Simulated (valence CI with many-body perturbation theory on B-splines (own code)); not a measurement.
## Energy levels of Og LXVIII

Method: valence CI with perturbative core correlation (CI+MBPT): five valence electrons over a frozen Dirac-Fock core [Kr] 4d10, radial functions for each j: 7 s, 7 p, 7 d, 7 f, 4 g, 2 h, with the one-electron correlation potential Σ1 (screened to all orders), the two-electron term Σ2, the three-electron term Σ3, Breit, model QED; selected single and double excitations, second order for the rest, scaled by the run's own slope (own B-spline code, finite nucleus).

No measured spectrum was set against this ion. As an estimate, large intervals hold to a few tenths of a per cent, small ones and those within an open d or f shell to about a per cent. Among the levels kept, up to 420 cm⁻¹ of a level comes from second order outside the variational space, and about a tenth of that is noise between levels of different J, which matters for small intervals. Only levels of the ground parity were solved; by the run's estimate the other parity begins above the list, which can be wrong where configurations are misplaced. The start configuration was taken from a lighter ion of the sequence.

Levels 1 to 45 of 50, with energies above the lowest level, (4f5/2^5) J=5/2. "Leading %" is the weight of the configuration and term that name the level; weights of strongly mixed levels are sums over their largest components and can fall short. In the jj column 3d3/2^4 stands for four electrons in 3d with j = 3/2. Lifetimes count E1, E2, E3, M1 and M2 decay at the calculated energies, and are blank where another channel may lead or the interval is too uncertain; long ones can be off by a factor of two.

| No. | Configuration | Term | J | E (eV) | Leading % | Lifetime | Leading jj |
| --- | --- | --- | --- | --- | --- | --- | --- |
| 1 | 4f5 | 4G° | 5/2 | 0.00 | 33 |  | 4f5/2^5 (99 %) |
| 2 | 4f5 | 4G° | 7/2 | 51.71 | 41 | 401 ns | 4f5/2^4 4f7/2 (99 %) |
| 3 | 4f5 | 6H° | 5/2 | 53.60 | 28 | 470 ns | 4f5/2^4 4f7/2 (98 %) |
| 4 | 4f5 | 4F° | 3/2 | 54.77 | 39 | 774 ns | 4f5/2^4 4f7/2 (99 %) |
| 5 | 4f5 | 2L° | 15/2 | 57.75 | 31 |  | 4f5/2^4 4f7/2 (99 %) |
| 6 | 4f5 | 4D° | 1/2 | 57.79 | 37 | 1.10 ms | 4f5/2^4 4f7/2 (98 %) |
| 7 | 4f5 | 2H° | 9/2 | 60.13 | 27 | 214 μs | 4f5/2^4 4f7/2 (98 %) |
| 8 | 4f5 | 2I° | 11/2 | 61.76 | 23 | 40.3 ms | 4f5/2^4 4f7/2 (98 %) |
| 9 | 4f5 | 2K° | 13/2 | 62.66 | 26 | 2.25 ms | 4f5/2^4 4f7/2 (98 %) |
| 10 | 4f5 | 2G° | 7/2 | 66.23 | 24 | 18.7 μs | 4f5/2^4 4f7/2 (96 %) |
| 11 | 4f5 | 2H° | 9/2 | 69.70 | 21 | 170 μs | 4f5/2^4 4f7/2 (96 %) |
| 12 | 4f5 | 2D° | 5/2 | 71.92 | 21 | 6.14 μs | 4f5/2^4 4f7/2 (98 %) |
| 13 | 4f5 | 2H° | 11/2 | 74.13 | 26 |  | 4f5/2^4 4f7/2 (96 %) |
| 14 | 4f5 | 4P° | 3/2 | 74.87 | 25 | 30.8 μs | 4f5/2^4 4f7/2 (98 %) |
| 15 | 4f5 | 2F° | 7/2 | 90.55 | 27 | 15.0 μs | 4f5/2^4 4f7/2 (96 %) |
| 16 | 4f5 | 6H° | 9/2 | 107.44 | 44 | 230 ns | 4f5/2^3 4f7/2^2 (98 %) |
| 17 | 4f5 | 6F° | 5/2 | 109.65 | 34 | 223 ns | 4f5/2^3 4f7/2^2 (98 %) |
| 18 | 4f5 | 6F° | 7/2 | 110.40 | 23 | 273 ns | 4f5/2^3 4f7/2^2 (96 %) |
| 19 | 4f5 | 4M° | 15/2 | 110.44 | 36 | 457 ns | 4f5/2^3 4f7/2^2 (99 %) |
| 20 | 4f5 | 4F° | 3/2 | 111.60 | 43 | 332 ns | 4f5/2^3 4f7/2^2 (99 %) |
| 21 | 4f5 | 6F° | 1/2 | 111.72 | 48 | 315 ns | 4f5/2^3 4f7/2^2 (98 %) |
| 22 | 4f5 | 6H° | 11/2 | 111.81 | 36 | 441 ns | 4f5/2^3 4f7/2^2 (96 %) |
| 23 | 4f5 | 4M° | 17/2 | 112.59 | 50 | 673 ns | 4f5/2^3 4f7/2^2 (100 %) |
| 24 | 4f5 | 4L° | 13/2 | 112.78 | 28 | 493 ns | 4f5/2^3 4f7/2^2 (97 %) |
| 25 | 4f5 | 4F° | 5/2 | 114.41 | 21 | 347 ns | 4f5/2^3 4f7/2^2 (97 %) |
| 26 | 4f5 | 4G° | 7/2 | 116.41 | 36 | 634 ns | 4f5/2^3 4f7/2^2 (98 %) |
| 27 | 4f5 | 4I° | 9/2 | 116.64 | 25 | 563 ns | 4f5/2^3 4f7/2^2 (96 %) |
| 28 | 4f5 | 2N° | 21/2 | 117.04 | 46 |  | 4f5/2^3 4f7/2^2 (100 %) |
| 29 | 4f5 | 4L° | 15/2 | 117.47 | 45 | 1.01 μs | 4f5/2^3 4f7/2^2 (99 %) |
| 30 | 4f5 | 2N° | 19/2 | 117.50 | 39 | 1.26 ms | 4f5/2^3 4f7/2^2 (98 %) |
| 31 | 4f5 | 4P° | 3/2 | 117.95 | 39 | 700 ns | 4f5/2^3 4f7/2^2 (99 %) |
| 32 | 4f5 | 2M° | 17/2 | 118.41 | 54 | 405 μs | 4f5/2^3 4f7/2^2 (99 %) |
| 33 | 4f5 | 4H° | 9/2 | 118.62 | 36 | 817 ns | 4f5/2^3 4f7/2^2 (97 %) |
| 34 | 4f5 | 4K° | 13/2 | 118.81 | 27 | 901 ns | 4f5/2^3 4f7/2^2 (99 %) |
| 35 | 4f5 | 2H° | 11/2 | 118.89 | 25 | 1.21 μs | 4f5/2^3 4f7/2^2 (98 %) |
| 36 | 4f5 | 2K° | 13/2 | 120.17 | 31 |  | 4f5/2^3 4f7/2^2 (99 %) |
| 37 | 4f5 | 4I° | 9/2 | 121.61 | 26 | 553 ns | 4f5/2^3 4f7/2^2 (98 %) |
| 38 | 4f5 | 4G° | 11/2 | 121.84 | 27 | 573 ns | 4f5/2^3 4f7/2^2 (94 %) |
| 39 | 4f5 | 4G° | 5/2 | 123.01 | 35 | 1.20 μs | 4f5/2^3 4f7/2^2 (97 %) |
| 40 | 4f5 | 2K° | 15/2 | 123.67 | 41 | 2.57 μs | 4f5/2^3 4f7/2^2 (99 %) |
| 41 | 4f5 | 2F° | 7/2 | 124.57 | 28 | 881 ns | 4f5/2^3 4f7/2^2 (97 %) |
| 42 | 4f5 | 2H° | 11/2 | 125.85 | 30 | 896 ns | 4f5/2^3 4f7/2^2 (98 %) |
| 43 | 4f5 | 4G° | 5/2 | 125.97 | 44 | 400 ns | 4f5/2^3 4f7/2^2 (98 %) |
| 44 | 4f5 | 4H° | 7/2 | 127.24 | 35 |  | 4f5/2^3 4f7/2^2 (98 %) |
| 45 | 4f5 | 2D° | 3/2 | 127.40 | 31 | 750 ns | 4f5/2^3 4f7/2^2 (99 %) |

Where two levels of one J and parity lie close, their mixing, g and order are uncertain.

The ionisation energy to 4f4 3H_4 of the next ion comes out as 4689.8 eV. All 50 levels together are meant to be complete up to 133.24 eV.

Time and hardware: the calculation behind this took 6.9 min on one thread of Intel Xeon at 2.3 GHz. The host was shared with other jobs.
